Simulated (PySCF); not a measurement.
Quadrupole couplings in (H2In-mu-NHMe)2

Geometry:
```csv
atom,x (Å),y (Å),z (Å)
In1,1.124,1.087,0.758
H2,1.008,2.031,2.203
H3,2.411,0.944,-0.387
N4,-0.784,1.327,-0.385
C5,-0.663,1.623,-1.811
In6,-1.590,-0.685,0.159
H7,-1.568,-1.657,-1.271
H8,-2.821,-0.486,1.357
N9,0.368,-0.969,1.200
C10,1.195,-2.089,0.756
H11,-1.349,2.051,0.060
H12,-0.162,2.589,-2.001
H13,-1.642,1.651,-2.321
H14,-0.062,0.845,-2.305
H15,0.203,-1.057,2.203
H16,1.385,-2.009,-0.325
H17,0.711,-3.066,0.929
H18,2.179,-2.112,1.257
```

Calculated values (PySCF 2.14 with density-fitted X2C routines): field gradients with picture change, PBE0/pcSseg-1 (x2c-TZVPall-2c with s functions decontracted on In), 2c X2C, spin–orbit coupling included (SNSO), isolated molecule, Gaussian nuclear model, structure from PBE0-D3(BJ)/def2-SVP.

Quadrupole moments (barn): 115In 0.77, 14N 0.02044.

(1) Give Vzz, the asymmetry η and eQq/h.

(2) What do the heavy atoms' gradients become without picture change?

## Answers

(1) 
```csv
nucleus,atoms,Vzz (au),η,eQq/h (MHz)
115In,In1/In6,-3.229,0.69,-584.1
14N,N4/N9,0.584,0.99,2.81
```

(2) 
```
  atoms  with picture change  without
In1/In6               -3.229   -3.577
```

Vzz in au. Without picture change the untransformed operator acts on decoupled orbitals, whose amplitude near the nucleus is too large.

Timing: the PySCF run behind this (18 atoms in its input) took 6.4 min of wall time on one thread of Intel Xeon 6975P-C, with a peak memory of 2.2 GiB. The host was shared, so the time is rough.
